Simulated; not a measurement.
Consider the ligand exchange at the Si–C bond: `SC[SiH2][SbH2]` + `C=N` → `C=N[SiH2][SbH2]` + CH₃SH.

Computed with an electronic-structure code on PBE0-D4/def2-TZVP structures; ΔE is electronic, products minus reactants. CBS: MP2 limit from def2 TZ/QZ plus the TZ coupled-cluster correction, frozen cores. This one scheme is used for every species. DFT in def2-TZVPP. B3LYP here is the variant with VWN-RPA as its local correlation; programs differ in this. def2 core potentials past Kr. For Sb outer-core shells are correlated without core-valence functions, which leaves a few kJ/mol of doubt a bond. Each species was taken in one conformer, which may not be the lowest.

`SC[SiH2][SbH2]`:

Cartesian coordinates in Å:
```
S 2.256 -0.570 -1.320
C 1.068 -0.360 0.034
Si -0.508 0.478 -0.556
Sb -2.284 0.738 1.295
H 1.429 -1.194 -2.174
H 0.865 -1.312 0.528
H 1.565 0.285 0.763
H -0.182 1.823 -1.098
H -1.101 -0.340 -1.651
H -2.012 -0.871 1.804
H -1.094 1.323 2.375
```

`C=N`:

Z-matrix (Å, degrees):
```
C
N 1 1.261
H 1 1.096 2 124.9
H 1 1.092 2 118.8 3 -180.0
H 2 1.021 1 111.0 3 -0.0
```

`C=N[SiH2][SbH2]`:

Cartesian coordinates in Å:
```
C -1.006 0.505 -1.325
N -1.408 0.251 -0.162
Si -0.433 -0.254 1.192
Sb 2.110 -0.525 0.804
H -1.720 0.815 -2.096
H 0.046 0.438 -1.644
H -0.972 -1.559 1.652
H -0.632 0.751 2.268
H 2.179 0.961 -0.040
H 1.835 -1.383 -0.649
```

CH₃SH:

Cartesian coordinates in Å:
```
C 0.030 -0.489 -0.037
S -0.137 1.195 -0.668
H 0.982 -0.633 0.473
H 0.000 -1.144 -0.908
H -0.796 -0.752 0.624
H -0.079 1.822 0.517
```

| level | ΔE (kcal/mol) | difference from CCSD(T)/CBS |
| --- | --- | --- |
| PBE0-D4 | -8.9 | 0.0 |
| B3LYP-D4 | -10.5 | -1.6 |
| ωB97X-V | -9.4 | -0.5 |
| B2PLYP | -10.5 | -1.6 |
| r2SCAN | -10.1 | -1.2 |
| PBE0 | -9.1 | -0.2 |
| B3LYP | -10.9 | -2.0 |
| HF/def2-TZVPP | -11.9 | -3.0 |
| MP2/def2-TZVPP | -9.3 | -0.4 |
| CCSD/def2-TZVPP | -9.0 | -0.1 |
| CCSD(T)/def2-TZVPP | -8.8 | 0.1 |
| HF/def2-QZVPP | -12.1 | -3.2 |
| MP2/def2-QZVPP | -9.5 | -0.6 |
| SCS-MP2/def2-QZVPP | -9.8 | -0.9 |
| MP2/CBS(def2) | -9.5 | -0.6 |
| CCSD/CBS(def2) | -9.1 | -0.2 |
| CCSD(T)/CBS | -8.9 | 0 |

Largest T1 diagnostic among the species: 0.014.

In def2-TZVPP, CCSD(T) changes the Hartree–Fock value by +3.1 kcal/mol (the triples alone add +0.2 kcal/mol) and MP2 changes it by +2.6 kcal/mol.

CCSD(T)/CBS has its own doubt, a few kJ/mol and more with outer-core shells, so smaller differences from it don't rank the levels.

Wall-clock times of runs on species here (5 to 11 atoms): PBE0-D4/def2-TZVPP single point (4 runs), 0.35 to 4.1 s each on 2 to 4 threads; B3LYP-D4/def2-TZVPP single point (4 runs), 0.5 to 6.5 s each on 2 to 4 threads; PBE0-D4/def2-TZVP vibrational analysis (2 runs), 7.5 to 11 s each on 2 to 4 threads; PBE0-D4/def2-TZVP relaxation (4 runs), 2.7 to 36 s each on 2 to 4 threads; MP2/def2-QZVPP single point (2 runs), 16 to 27 s each on 4 threads; CCSD(T)/def2-TZVPP single point (4 runs), 1.4 s to 4.2 min each on 2 to 4 threads. They ran on various Arm Neoverse and Intel Xeon processors (where recorded). Some hosts were shared with other jobs. The program was a development build.
